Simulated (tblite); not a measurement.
Level: GFN2-xTB in tblite, geometry and Hessian alike; calculated harmonic values, unscaled, isolated species. The method is semi-empirical: single wavenumbers can be off by several per cent or more. Modes of hydrogen on silicon can be 10 to 20 % off. One conformer each. Thermal functions are those of the rigid rotor and harmonic oscillator, without mixing of conformers.

Question: Order these by their heat capacity Cp at 200 K, highest first (cal/(mol K)).
A. `CCC(=S)N(C)CC`
B. `CC(=O)/C(=C/O[SiH3])[C@@H](C)Cl`
C. `FP(F)P(P(F)F)P(F)F`
D. `CC[C@H]1C[Si@H](N)C1`
E. `C=CC1=C[P@]1(=S)CCC`
F. `C=C(C)[P@@](=O)(O)CC`
G. `C#CCF`

Answer: B (37.3), C (36.7), E (32.4), F (31.6), A (29.7), D (27.2), G (12.9).

| SMILES | atoms | mass (u) | symmetry number | modes under 300 cm⁻¹ | ZPE (kcal/mol) | S translation (cal/(mol K)) | S rotation | S vibration | S | Cp |
| --- | --- | --- | --- | --- | --- | --- | --- | --- | --- | --- |
| CC(=O)/C(=C/O[SiH3])[C@@H](C)Cl | 21 | 178.02 | 1 | 12 | 95.9 | 39.5 | 29.9 | 31.9 | 101.3 | 37.3 |
| FP(F)P(P(F)F)P(F)F | 10 | 237.89 | 3 | 12 | 12.5 | 40.3 | 28.0 | 32.4 | 100.7 | 36.7 |
| C=CC1=C[P@]1(=S)CCC | 20 | 158.03 | 1 | 10 | 98.4 | 39.1 | 29.0 | 24.2 | 92.4 | 32.4 |
| C=C(C)[P@@](=O)(O)CC | 19 | 134.05 | 1 | 10 | 95.6 | 38.6 | 27.6 | 21.9 | 88.2 | 31.6 |
| CCC(=S)N(C)CC | 21 | 131.08 | 1 | 9 | 113.8 | 38.6 | 27.9 | 21.4 | 87.9 | 29.7 |
| CC[C@H]1C[Si@H](N)C1 | 20 | 115.08 | 1 | 7 | 107.6 | 38.2 | 27.2 | 16.7 | 82.0 | 27.2 |
| C#CCF | 7 | 58.02 | 1 | 2 | 29.6 | 36.1 | 22.4 | 2.9 | 61.5 | 12.9 |

Entropies and Cp are for 200 K and 1 bar.

Cost: 3 of the runs behind this (GFN2-xTB harmonic vibrations; inputs of 19 to 21 atoms) took 0.68 to 4.8 s of wall time each, on one thread of various Arm Neoverse and Intel Xeon processors. The hosts were shared with other jobs.
